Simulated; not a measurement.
The numbers below are computed, except where a source is named.
Species: Cm38+. Configuration: [Kr] 4d10 4f12 (the NIST ground configuration). Level of theory: scalar-relativistic Kohn-Sham, PBE, spin-unpolarised, spherical densities, point nucleus (a radial shooting solver on a logarithmic mesh with Libxc functionals).

Normalised radial functions P(r) = r R(r), r in bohr:

```
   r/bohr * 3p, o 4s, + 4f (the largest magnitude, 2.78, reaches the edge; | marks zero, & curves that meet)
0.0009499                             &  o
 0.001373                             &   o
 0.001967                             +*   o
  0.00282                             +*    o
 0.004042                             + *   o
 0.005839                             +   * o
  0.00837                             +    o*
    0.012                             + o      *
   0.0172                           o +            *
  0.02484                      o      +                *
  0.03561                    o        +               *
  0.05104                         o   |+      *
  0.07316                    *        |  +  o
   0.1049    *                        |      +     o
   0.1515  *                          |  o         +
   0.2172             o*              |                 +
   0.3113        o                *   |                 +
   0.4461                   o         *          +
   0.6446                           o *   +
   0.9239                             &+
```

3p: eigenvalue -6344.5 eV, 1 radial node at r = 0.0611 bohr, <r> = 0.143 bohr, 90 % of the charge inside 0.215 bohr. 4s: eigenvalue -2881.2 eV, 3 radial nodes at r = 0.0143, 0.0600, 0.161 bohr, <r> = 0.294 bohr, 90 % of the charge inside 0.418 bohr. 4f: eigenvalue -1698.8 eV, 0 radial nodes, <r> = 0.306 bohr, 90 % of the charge inside 0.464 bohr.

Cost: the calculation behind this needed 0.15 s on one thread (processor not recorded).
